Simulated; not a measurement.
The numbers below are computed, except where a source is named.
Md8+, 93 electrons, occupied as [Rn] 5f7.

Code: a radial shooting solver on a logarithmic mesh with Libxc functionals. Model: scalar-relativistic Kohn-Sham, SCAN, spin-polarised, spherical densities, finite nucleus; open shells are filled with parallel spins first (spin-orbit coupling, left out, can overturn this in heavy ions); meta-GGA in the generalised Kohn-Sham scheme; Fermi nuclear charge, rms radius 5.89 fm (estimated from 0.836 A^(1/3) + 0.57 fm).

Energy parts (eV):
total: -968651.68
kinetic: 1190420.20
electron-nucleus: -2486891.01
Hartree: 342976.34
exchange-correlation: -15157.20

Orbitals (lengths in bohr, moments of r in powers of bohr):
orbital  occ.  eigenvalue (eV)      <r^2>       <r^4>
1s down     1        -146495.0  0.0001987   1.171e-07
1s up       1        -146495.0  0.0001987   1.171e-07
2s up       1        -28577.26   0.002928  0.00001523
2s down     1        -28577.15   0.002928  0.00001523
2p up       3        -22883.82   0.002774  0.00001548
2p down     3        -22883.72   0.002774  0.00001548
3s up       1        -7545.277    0.01880   0.0005352
3s down     1        -7544.117    0.01880   0.0005351
3p up       3        -5993.242    0.02104   0.0006937
3p down     3        -5991.874    0.02104   0.0006936
3d up       5        -4833.259    0.01772   0.0005456
3d down     5        -4831.997    0.01772   0.0005454
4s up       1        -2132.463    0.08505     0.01031
4s down     1        -2131.513    0.08506     0.01031
4p up       3        -1625.986     0.1020     0.01510
4p down     3        -1625.144     0.1020     0.01508
4d up       5        -1181.891     0.1104     0.01857
4d down     5        -1180.835     0.1103     0.01852
4f up       7        -737.5984     0.1040     0.01864
4f down     7        -735.9116     0.1038     0.01854
5s up       1        -599.0744     0.3446      0.1646
5s down     1        -594.1090     0.3430      0.1634
5p up       3        -436.0179     0.4405      0.2725
5p down     3        -429.9463     0.4398      0.2733
5d up       5        -280.7690     0.5744      0.4829
5d down     5        -274.2180     0.5781      0.4940
6s up       1        -182.0729      1.437       2.846
6s down     1        -180.0899      1.466       2.972
6p up       3        -136.6017      1.997       5.503
5f up       7        -134.7735     0.9277       1.410
6p down     3        -134.7621      2.019       5.642

The highest occupied level is 6p down at -134.76 eV. The electron density at the nucleus is 1.495e+07 e/bohr^3 (large components only).

Empty levels of this run are not shown, since the potential may be unsettled where no density lies.

The run behind this took 0.36 s of wall time on one thread (processor not recorded).
